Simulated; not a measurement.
Results of a calculation; reference values are marked as such.
Species: Lr XVI. Configuration: [Hg] 5f8. Code: a radial shooting solver on a logarithmic mesh with Libxc functionals. Model: non-relativistic Kohn-Sham, PBE, spin-polarised, spherical densities, point nucleus; open shells are filled with parallel spins first (spin-orbit coupling, left out, can overturn this in heavy ions); relativity is left out, which matters for an element this heavy.

Radial electron density D(r) = 4 pi r^2 rho(r):

r (bohr)   D(r) (e/bohr)    spin D(r)
0.0009966          8.050   -0.0000158
0.001151           10.40   -0.0000204
0.001329           13.37   -0.0000264
0.001523           16.87   -0.0000335
0.001759           21.43   -0.0000430
0.002031           27.03   -0.0000549
0.002346           33.79   -0.0000699
0.002709           41.82   -0.0000887
0.003104           50.63    -0.000111
0.003585           61.19    -0.000140
0.00414            72.87    -0.000178
0.004781           85.29    -0.000227
0.005477           97.21    -0.000289
0.006326           109.3    -0.000377
0.007306           119.9    -0.000501
0.008437           128.1    -0.000678
0.009744           133.1    -0.000933
0.01116            134.4     -0.00127
0.01289            132.8     -0.00178
0.01489            129.2     -0.00247
0.0172             126.0     -0.00336
0.01986            126.1     -0.00443
0.02275            131.5     -0.00551
0.02628            143.7     -0.00648
0.03035            161.1     -0.00682
0.03505            179.3     -0.00566
0.04047            192.4     -0.00143
0.04637            195.8      0.00818
0.05355            189.3       0.0303
0.06185            178.0       0.0768
0.07142            170.9        0.170
0.08249            174.6        0.346
0.0945             185.9        0.628
0.1091             195.0         1.09
0.126              189.2         1.71
0.1456             167.6         2.40
0.1681             144.5         2.97
0.1926             136.8         3.14
0.2224             144.6         2.70
0.2569             151.3         1.68
0.2967             137.7        0.506
0.3426             104.1      -0.0417
0.3925             71.98        0.680
0.4533             54.82         2.94
0.5236             54.44         6.09
0.6046             56.57         8.81
0.6927             51.03         9.88
0.8                37.89         9.05
0.9239             23.88         6.78
1.067              13.48         4.16
1.232              7.035         2.04
1.412              3.447        0.831
1.63               1.352        0.241
1.883             0.4039       0.0486
2.175            0.08472      0.00608
2.511            0.01161     0.000362
2.877           0.001134  -0.00000217

D(r) has 5 maxima, at r = 0.0111, 0.0453, 0.112, 0.255, 0.595 bohr, and minima at 0.0185, 0.0732, 0.191, 0.483 bohr, inside which lie 1.89, 11.37, 31.40, 62.02 electrons.

Run time: the calculation behind this took 0.24 s on one thread (processor not recorded).
